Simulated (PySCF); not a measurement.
Which level of theory gave which numbers?

Species: nitrogen trifluoride, NF₃.
Atom-mapped SMILES: `[F:1][N:2]([F:3])[F:4]`

The closed-shell ground state was solved 3 times with PySCF (density fitting, gas phase), always in the def2-SVPD basis (89 functions), with these functionals: B3LYP, HF and LDA. Isolated species at its PBE0-D3(BJ)/def2-SVP geometry, gas phase.

```csv
row,total energy (Eh),HOMO (eV),LUMO (eV),dipole (D)
P,-353.8295,-10.02,0.24,0.13
Q,-352.2687,-15.21,4.04,0.31
R,-351.5406,-8.51,-1.15,0.03
```

**Question.** Which functional belongs to which row?

**Answer.** P = B3LYP, Q = HF, R = LDA. By rising HOMO–LUMO gap: LDA (LDA) 7.36 eV; B3LYP (global hybrid, 20 % exact exchange) 10.26 eV; HF (all exact exchange) 19.25 eV. Total energies of different functionals aren't bounds to one another; each is stationary for its own functional.

---

From results back to the method.

Compound: C₅H₉B.
SMILES: `B[C@@H]1CC12CC2`

The closed-shell ground state was solved 3 times with PySCF (density fitting, gas phase), always in the pcJ-1 basis (252 functions), with these functionals: HF, LDA and PBE0. The structure is a single PBE0-D3(BJ)/def2-SVP conformer in the gas phase; no vibrational or solvent corrections.

| row | total energy (Eh) | HOMO (eV) | LUMO (eV) | dipole (D) |
| --- | --- | --- | --- | --- |
| P | -218.5964 | -6.89 | -2.42 | 1.48 |
| Q | -219.1697 | -10.68 | 2.37 | 1.02 |
| R | -220.4408 | -7.99 | -1.17 | 1.29 |

Q: Which functional belongs to which row?

A: P = LDA, Q = HF, R = PBE0. By rising HOMO–LUMO gap: LDA (LDA) 4.47 eV; PBE0 (global hybrid, 25 % exact exchange) 6.82 eV; HF (all exact exchange) 13.05 eV. Total energies of different functionals aren't bounds to one another; each is stationary for its own functional.

Wall times: TDDFT HF/def2-SVPD (4 atoms), 1.3 s; TDDFT LDA/def2-SVPD (4 atoms), 4.2 s; TDDFT B3LYP/def2-SVPD (4 atoms), 4.7 s; LDA/pcJ-1 indirect spin-spin coupling (15 atoms), 22 s; HF/pcJ-1 indirect spin-spin coupling (15 atoms), 39 s; PBE0/pcJ-1 indirect spin-spin coupling (15 atoms), 46 s. They ran on one thread of AMD EPYC 7R32 (where recorded). Each time covers all that its run computed. Some hosts were shared, so the times are rough.
